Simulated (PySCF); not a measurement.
A PySCF script (with the pyscf-properties extension) for the NMR shieldings of `InChI=1S/C3H12GeOSi/c1-3(2)4-5-6/h3H,4H2,1-2,6H3`, on a GFN2-xTB geometry:

```python
import basis_set_exchange as bse
import numpy as np
from pyscf import gto, dft
from pyscf.prop import nmr

atoms = """
C    -0.835991    1.413547   -0.774762
C    -0.995838    0.032022   -0.151587
C    -2.417980   -0.487778   -0.325438
Ge    0.337750   -1.241032   -0.934150
O     1.958484   -0.758349   -0.500009
Si    2.985189    0.172630    0.335940
H    -1.521599    2.125497   -0.315698
H     0.181284    1.779865   -0.640410
H    -1.049362    1.373920   -1.842827
H    -0.779093    0.105249    0.920059
H    -2.536841   -1.457219    0.155520
H    -3.133615    0.205610    0.114587
H    -2.657741   -0.600552   -1.381283
H     0.249407   -2.664453   -0.418713
H     0.393055   -1.254908   -2.447121
H     2.609185    0.176425    1.752790
H     2.922859    1.540281   -0.190219
H     4.282088   -0.454438    0.102145
"""
names = dict.fromkeys(["C", "Ge", "O", "Si", "H"], "pcSseg-1")
basis = {el: gto.basis.parse(bse.get_basis(n, elements=[el], fmt="nwchem")) for el, n in names.items()}
mol = gto.M(atom=atoms, basis=basis, charge=0, verbose=0)
mf = dft.RKS(mol, xc="PBE0")
mf.grids.level = 2
mf.grids.alignment = dft.numint.BLKSIZE   # the property module wants whole blocks of grid points
mf.conv_tol = 1e-9
mf.kernel()

calc = nmr.RKS(mf)   # GIAO
C = mf.mo_coeff
Co = C[:, mf.mo_occ > 0]
resp = mf.gen_response(singlet=True, hermi=2)
def vind(x):   # induced exchange potential for any number of trial vectors
    d = np.einsum("pi,xij,qj->xpq", C, 2 * x.reshape(-1, C.shape[1], Co.shape[1]), Co, optimize=True)
    return np.einsum("xpq,pi,qj->xij", resp(d - d.transpose(0, 2, 1)), C, Co, optimize=True).ravel()
mo1, _ = nmr.rhf.solve_mo1(calc, with_cphf=vind)
sigma = calc.kernel(mo1)
for i, s in enumerate(sigma):   # ppm
    print("%2d %-2s %9.2f" % (i, mol.atom_pure_symbol(i), np.trace(s) / 3))
```

Q: What are the results?

A: 
```
 0 C     165.42
 1 C     161.18
 2 C     168.12
 3 Ge   1340.57
 4 O     347.67
 5 Si    391.28
 6 H      30.33
 7 H      29.89
 8 H      30.61
 9 H      30.07
10 H      30.36
11 H      30.45
12 H      30.88
13 H      26.44
14 H      26.69
15 H      26.59
16 H      26.49
17 H      26.49
```

These numbers come from an equivalent density-fitted implementation of the same equations, which agrees with the script to about 0.01 ppm for H and up to a few tenths of a ppm for heavy atoms, so last digits may differ.

Relativistic effects, spin–orbit coupling among them, are left out; they matter for Ge and for the light atoms bonded to it.

Size and cost of the density-fitted run: 193 basis functions, 30 s wall time on 1 thread of an Arm Neoverse V1, shared host; peak memory 0.87 GiB.
